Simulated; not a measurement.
Consider the substitution at a C–Al bond: `[CH3][AlH][N]([SiH3])[SiH3]` + `[NH2][W]([OH])(=[S])=[S]` → `C[O][W]([NH2])(=[S])=[S]` + `[AlH2][N]([SiH3])[SiH3]`.

Program: an electronic-structure code. Geometries: PBE0-D4/def2-TZVP. ΔE: electronic, gas phase. CCSD(T)/CBS is the MP2 limit (def2-TZVPP, def2-QZVPP) plus CCSD(T) − MP2 in def2-TZVPP, frozen cores. Functionals use def2-TZVPP. def2 core potentials past Kr. For W outer-core shells are correlated without core-valence functions, which leaves a few kJ/mol of doubt a bond. Each species was taken in one conformer, which may not be the lowest.

```csv
species,ωB97X-V energy (Eh)
`[CH3][AlH][N]([SiH3])[SiH3]`,-920.27239
`[NH2][W]([OH])(=[S])=[S]`,-995.32428
`C[O][W]([NH2])(=[S])=[S]`,-1034.62703
`[AlH2][N]([SiH3])[SiH3]`,-880.93787
```

(1) Work out ΔE.

Largest T1 diagnostic among the species: 0.022, so the coupled-cluster value is less sure than usual.

Results:

(1) ΔE = (-1034.62703) + (-880.93787) − (-920.27239) − (-995.32428) = 0.03177 Eh = +83.4 kJ/mol. CCSD(T)/CBS gives +89.9 kJ/mol.

In def2-TZVPP, CCSD(T) changes the Hartree–Fock value by +12.3 kJ/mol (the triples alone add −0.3 kJ/mol) and MP2 changes it by +16.2 kJ/mol.

Wall-clock times of runs on species here: CCSD(T)/def2-TZVPP single point (4 runs), 6.5 s to 10 min each. They ran on 2 to 8 threads of various AMD EPYC, Arm Neoverse and Intel Xeon processors, plus one NVIDIA H100 GPU for one of the runs. Shared hosts and GPUs; development build.
